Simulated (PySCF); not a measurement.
# Substituent effects on chemical shifts

Parent skeleton `[CH3:1][CH2:2][NH:3][SiH2:4][CH2:5][CH3:6]`; one hydrogen on atom 5 is replaced by X. Hydrogens on one atom are averaged.

[PySCF: NMR shieldings at PBE0/pcSseg-1/GIAO; GFN2-xTB geometry; no relativistic terms; no solvent; fast rotation and ring inversion assumed for equivalent nuclei; a single conformation]

Chemical shifts δ = σref − σ; TMS for ¹³C (186.93 ppm) and ²⁹Si (349.16 ppm) and ¹H (31.72 ppm); ¹⁵N (267.73 ppm) vs NH3, all at this level.

Parent (X = H): C1 22.1, C2 42.9, N3 36.9, Si4 -30.3, C5 7.1, C6 9.1, H(C1) 1.09, H(C2) 2.94, H(Si4) 4.74 ppm. Effects are Δδ = δ(X) − δ(H), positive for deshielding.

(1) Give Δδ (ppm) for X = C2H5, CF3, cPr, vinyl, ethynyl, COCH3, NHSiH3, OSiH3, CH3.

(2) Which position responds most, and to which substituents?

## Answers

(1) 
| X | SMILES | C1 | C2 | N3 | Si4 | C5 | C6 | H(C1) | H(C2) | H(Si4) |
| --- | --- | --- | --- | --- | --- | --- | --- | --- | --- | --- |
| C2H5 | CCN[SiH2][C@@H](C)CC | +0.3 | +0.0 | +5.4 | +7.7 | +18.0 | +11.7 | +0.03 | -0.04 | -0.12 |
| CF3 | CCN[SiH2][C@@H](C)C(F)(F)F | +0.1 | -1.1 | -6.8 | -4.9 | +21.8 | +2.4 | +0.08 | -0.05 | +0.09 |
| cPr | CCN[SiH2][C@@H](C)C1CC1 | +0.3 | -0.7 | -1.5 | +3.6 | +20.5 | +8.1 | +0.08 | -0.02 | -0.03 |
| vinyl | C=C[C@H](C)[SiH2]NCC | +0.0 | -0.9 | -8.7 | +6.5 | +22.6 | +9.3 | +0.07 | -0.06 | -0.01 |
| ethynyl | C#C[C@H](C)[SiH2]NCC | +0.0 | -0.6 | -0.5 | -0.9 | +4.3 | +7.7 | +0.04 | +0.04 | -0.04 |
| COCH3 | CCN[SiH2][C@H](C)C(C)=O | -0.1 | +0.2 | +0.2 | +6.7 | +32.3 | +7.7 | -0.02 | +0.01 | +0.04 |
| NHSiH3 | CCN[SiH2][C@H](C)N[SiH3] | +0.5 | +0.0 | -7.8 | -7.5 | +33.0 | +14.7 | +0.04 | +0.07 | +0.05 |
| OSiH3 | CCN[SiH2][C@@H](C)O[SiH3] | +0.1 | -1.1 | -6.7 | -2.8 | +58.6 | +10.3 | +0.07 | +0.01 | -0.11 |
| CH3 | CCN[SiH2]C(C)C | -0.3 | -1.7 | +0.5 | +3.0 | +6.7 | +10.6 | -0.04 | -0.06 | -0.15 |

(2) C5: from +4.3 ppm with ethynyl to +58.6 ppm with OSiH3.

Experimental scales use liquid or dissolved standards, which lie at an offset from isolated NH3 (liquid NH3: subtract about 20 ppm).

Timing: 10 timed runs behind this (PBE0/pcSseg-1 NMR shielding; inputs of 19 to 26 atoms) took 17 s to 2 min of wall time each (median 84 s), on one thread of Arm Neoverse N1 or Intel Xeon 6975P-C. The hosts were shared with other jobs, which can slow a run.
